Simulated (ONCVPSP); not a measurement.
# Building the ONCV potential for aluminium (Al) (LDA (Perdew-Wang 92), non-relativistic).

Input for ONCVPSP 4.0.1:

```
# ATOM AND REFERENCE CONFIGURATION
# atsym  z   nc   nv     iexc    psfile
  Al 13.00    3    1  -001012      upf
#
#   n    l    f
    1    0    2.00
    2    0    2.00
    2    1    6.00
    3    0    1.50
#
# PSEUDOPOTENTIAL AND OPTIMIZATION
# lmax
    2
#
#   l,   rc,      ep,       ncon, nbas, qcut
    0    2.10    0.00    4    8    3.70
    1    2.30    0.03    4    8    3.90
    2    1.65    0.38    4    8    5.80
#
# LOCAL POTENTIAL
# lloc, lpopt,  rc(5),   dvloc0
    4    3    1.10    6.00
#
# VANDERBILT-KLEINMAN-BYLANDER PROJECTORs
# l, nproj, debl
    0    1    2.70
    1    2    2.10
    2    2    3.20
#
# MODEL CORE CHARGE
# icmod, fcfact, rcfact
    1    0.15    0.00
#
# LOG DERIVATIVE ANALYSIS
# epsh1, epsh2, depsh
   -2.00    5.00    0.02
#
# OUTPUT GRID
# rlmax, drl
    6.00    0.01
#
# TEST CONFIGURATIONS
# ncnf
    4
# nvcnf
#   n    l    f
    2
    3    0    2.00
    3    1    1.00
#
    1
    3    0    2.00
#
    1
    3    0    1.00
#
    2
    3    0    1.00
    3    1    1.00
#
```

Command:

```bash
oncvpspnr.x < Al.dat > Al.out
```

Resulting log (shortened: citation, most of the input echo, consistency checks and plot data are left out):

```
ONCVPSP  (Optimized Norm-Conservinng Vanderbilt PSeudopotential)
scalar-relativistic version 4.0.1

#   n    l    f        energy (Ha)
    1    0    2.00    -5.5692606E+01
    2    0    2.00    -4.4593897E+00
    2    1    6.00    -3.0890029E+00
    3    0    1.50    -7.0961261E-01

Reference configufation results
  iterations    26
  all-electron total energy (Ha)   -2.40782123D+02

Begin loop to  construct optimized pseudo wave functions
and semi-local pseudopoentials for all angular momenta

Calculating optimized projector #   1

 for l=   0

    Fraction of norm inside rc  0.460086
    Optimizing pswf for qcut=   3.70 a_B^-1,  ecut=   6.83 Ha
    Residual kinetic energy error=  2.63D-04 Ha

    Energy error per electron        Cutoff
         Ha          eV             Ha
         0.01000     0.27211        3.71
         0.00100     0.02721        5.71
         0.00010     0.00272       11.49
         0.00001     0.00027       36.20

WARNING wellstate: moderately localized bound state found for n= 3 l=  1
WARNING scattering state with energy  0.05000000
WARNING will be used for the first projector

   Wellstate for l =  1  n =  4
     eigenvalue =   0.0500
     asymptotic potential =   0.5500
     half-point radius =  5.6087

   Wellstate for l =  1  n =  6
     eigenvalue =   2.1500
     asymptotic potential =   2.6500
     half-point radius =  4.7769

Calculating optimized projector #   1

 for l=   1

    Fraction of norm inside rc  0.197006
    Optimizing pswf for qcut=   3.91 a_B^-1,  ecut=   7.63 Ha
    Residual kinetic energy error=  4.24D-05 Ha

    Energy error per electron        Cutoff
         Ha          eV             Ha
         0.01000     0.27211        2.05
         0.00100     0.02721        2.87
         0.00010     0.00272        6.56
         0.00001     0.00027       21.01

Calculating optimized projector #   2

 for l=   1

    Fraction of norm inside rc  0.111147
    Optimizing pswf for qcut=   3.91 a_B^-1,  ecut=   7.63 Ha
    Residual kinetic energy error=  7.72D-04 Ha

    Energy error per electron        Cutoff
         Ha          eV             Ha
         0.01000     0.27211        4.35
         0.00100     0.02721        7.31
         0.00010     0.00272       16.30
         0.00001     0.00027       44.27

   Wellstate for l =  2  n =  4
     eigenvalue =   0.3800
     asymptotic potential =   0.8800
     half-point radius =  5.0659

   Wellstate for l =  2  n =  5
     eigenvalue =   3.5800
     asymptotic potential =   4.0800
     half-point radius =  2.8347

Calculating optimized projector #   1

 for l=   2

    Fraction of norm inside rc  0.133819
    Optimizing pswf for qcut=   5.81 a_B^-1,  ecut=  16.86 Ha
    Residual kinetic energy error=  2.90D-04 Ha

    Energy error per electron        Cutoff
         Ha          eV             Ha
         0.01000     0.27211        8.88
         0.00100     0.02721       14.16
         0.00010     0.00272       28.86
         0.00001     0.00027       80.31

Calculating optimized projector #   2

 for l=   2

    Fraction of norm inside rc  0.122448
    Optimizing pswf for qcut=   5.81 a_B^-1,  ecut=  16.86 Ha
    Residual kinetic energy error=  1.43D-02 Ha

    Energy error per electron        Cutoff
         Ha          eV             Ha
         0.01000     0.27211       17.95
         0.00100     0.02721       37.87
         0.00010     0.00272       99.63
         0.00001     0.00027      113.84

Construct Vanderbilt / Kleinmman-Bylander projectors

B matrix Hermiticity error, ll=   1
   1   2   -1.9452E-08

  Orthonormal projector coefficients  1.7709E+00  4.6128E-01

B matrix Hermiticity error, ll=   2
   1   2    8.2544E-09

  Orthonormal projector coefficients -4.6303E+00 -1.6492E+00

Model core correction analysis
  based on d2Exc/dn_idn_j

d2excae - all-electron derivatives

   -2.654063D-02

d2excps - pseudofunction derivatives with no core correction

   -3.814144D-02

rms 2nd derivative error    1.160081E-02

Polynomial model core charge

d2excps - pseudofunction derivatives with core correction

   -2.802075D-02

rms 2nd derivative error    1.480114E-03

Pseudoatom total energy   -1.439378

Diagnostic tests using Vanderbilt-Kleinman-Bylander pseudopotentials
  1 or more projectors used as specified by nproj input data

   l    rcore       rmatch      e in        delta e   norm test  slope test

   0   2.1073831   2.1713678  -0.7096126   0.0000000   1.0000000   1.0000001

   1   2.3052243   2.3752159   0.0500000   0.0000000   1.0000000   1.0000000
   1   2.3052243   2.3752159   2.1500000   0.0000001   1.0000000   1.0000000

   2   1.6589155   1.7092837   0.3800000  -0.0000000   1.0000000   1.0000000
   2   1.6589155   1.7092837   3.5800000  -0.0000000   1.0000001   1.0000001

 Testing for bound ghosts
   n   l    E NL Schr. Eq   E Basis Diag.   E Cutoff

   1   0       -0.709613       -0.708573     42.10

   2   1       -0.485002       -0.482959     57.52

       2                       -0.129252    124.67  WARNING - GHOST(-)

 Testing for highly-localized positive-energy ghosts
       l    <radius>/rc     E Basis Diag.   E Cutoff

Test configuration 0

   n   l     f        eae           eps        diff
   1   0  2.0000  -55.69260578
   2   0  2.0000   -4.45938970
   2   1  6.0000   -3.08900292
   3   0  1.5000   -0.70961261   -0.70961261    0.00D+00

    Total energies and differences
      AE_ref= -2.40782123D+02  AE_tst= -2.40782123D+02  dif=  0.00D+00
      PS_ref= -1.43937774D+00  PS_tst= -1.43937774D+00  dif= -2.22D-16
      PSP excitation error=  2.22D-16

Test configuration 1

   n   l     f        eae           eps        diff
   1   0  2.0000  -55.15579831
   2   0  2.0000   -3.93454185
   2   1  6.0000   -2.56374213
   3   0  2.0000   -0.28688927   -0.28715429   -2.65D-04
   3   1  1.0000   -0.10258739   -0.10312264   -5.35D-04

    Total energies and differences
      AE_ref= -2.40782123D+02  AE_tst= -2.41311032D+02  dif= -5.29D-01
      PS_ref= -1.43937774D+00  PS_tst= -1.96913503D+00  dif= -5.30D-01
      PSP excitation error=  8.49D-04

Test configuration 2

   n   l     f        eae           eps        diff
   1   0  2.0000  -55.46904714
   2   0  2.0000   -4.24201955
   2   1  6.0000   -2.87163741
   3   0  2.0000   -0.54719689   -0.54755079   -3.54D-04

    Total energies and differences
      AE_ref= -2.40782123D+02  AE_tst= -2.41096022D+02  dif= -3.14D-01
      PS_ref= -1.43937774D+00  PS_tst= -1.75336887D+00  dif= -3.14D-01
      PSP excitation error=  9.22D-05

Test configuration 3

   n   l     f        eae           eps        diff
   1   0  2.0000  -55.93362058
   2   0  2.0000   -4.69254305
   2   1  6.0000   -3.32214002
   3   0  1.0000   -0.87776116   -0.87739563    3.66D-04

    Total energies and differences
      AE_ref= -2.40782123D+02  AE_tst= -2.40385444D+02  dif=  3.97D-01
      PS_ref= -1.43937774D+00  PS_tst= -1.04279317D+00  dif=  3.97D-01
      PSP excitation error=  9.51D-05

Test configuration 4

   n   l     f        eae           eps        diff
   1   0  2.0000  -55.53180336
   2   0  2.0000   -4.30374869
   2   1  6.0000   -2.93271975
   3   0  1.0000   -0.57624094   -0.57649350   -2.53D-04
   3   1  1.0000   -0.36185068   -0.36252977   -6.79D-04

    Total energies and differences
      AE_ref= -2.40782123D+02  AE_tst= -2.40883616D+02  dif= -1.01D-01
      PS_ref= -1.43937774D+00  PS_tst= -1.54143003D+00  dif= -1.02D-01
      PSP excitation error=  5.60D-04
```

oncvpspnr.x prints “scalar-relativistic version” in its banner although the run is non-relativistic.

The run took about 3.3 s on one core of a shared server CPU.
